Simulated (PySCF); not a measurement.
# Structure elucidation problem

Molecular formula: C7H6F2. Simulated spectra:

$^{1}$H NMR (300 MHz, computed): δ 7.84 (m, 2H), 7.75 (m, 1H), 7.73 (m, 2H), 6.58 (m, 1H).

$^{13}$C{$^{1}$H} NMR (computed): δ 143.8 (C), 137.6 (CH), 135.2 (CH), 133.7 (CH), 124.7 (CH).

PySCF 2.14.0 with density-fitted response routines calculation with shieldings: GIAO B97-2/pcSseg-2 and PBE0-D3(BJ)/def2-TZVP geometry; non-relativistic, averaged over atoms made equivalent by symmetry, fast rotation or ring inversion, a single conformation, no solvent.

Chemical shifts δ = σref − σ; $^{1}$H and $^{13}$C vs TMS, all at this level.

Task: Propose a structure and justify it.

Result: 
- Rings plus π bonds: 4 (1 ring in the answer).
- 5 carbon signals for 7 carbons: some carbons are equivalent by symmetry or fast rotation.
- Carbon types of the structure: 1 × C, 6 × CH, which accounts for all hydrogens.
- δC 143.8: substituted aromatic carbon.
- δC 137.6, 135.2, 133.7: aromatic CH; the aromatic region.
- δC 124.7: sp3 CH bonded to 2 F, on an aromatic ring; 2 electronegative neighbours deshield it.
- δH 7.84, 7.75, 7.73: hydrogen on an aromatic CH; aromatic region.
- δH 6.58: hydrogen on an sp3 CH bonded to 2 F, on an aromatic ring; its carbon carries F, which withdraws density.

These data were computed for `FC(F)c1ccccc1`.

The shifts were computed for this structure.

Splittings by $^{19}$F in the carbon and heteronuclear signals aren't shown, as no couplings were computed. Shifts are as computed. Against solution values, carbons near 30 ppm lie about +3 ppm off and those near 130 ppm about +7 ppm. Of 1309 compounds with measured shifts, 239 miss one by over three times the rms of a fit or turn the order of signals round; such compounds aren't used in these exercises. No couplings were computed; multiplicities are counted from neighbouring protons, with m where these are inequivalent, close in shift, in a saturated or five-membered ring or joined by F or P, and br s for small geminal =CH2 splittings.

Cost: the B97-2/pcSseg-2 NMR shielding run behind this (15 atoms in its input) needed 2.9 min (wall time) on 2 threads of Intel Xeon at 2.5 GHz, with a peak memory of 2.5 GiB. The host was shared, so the time is rough.
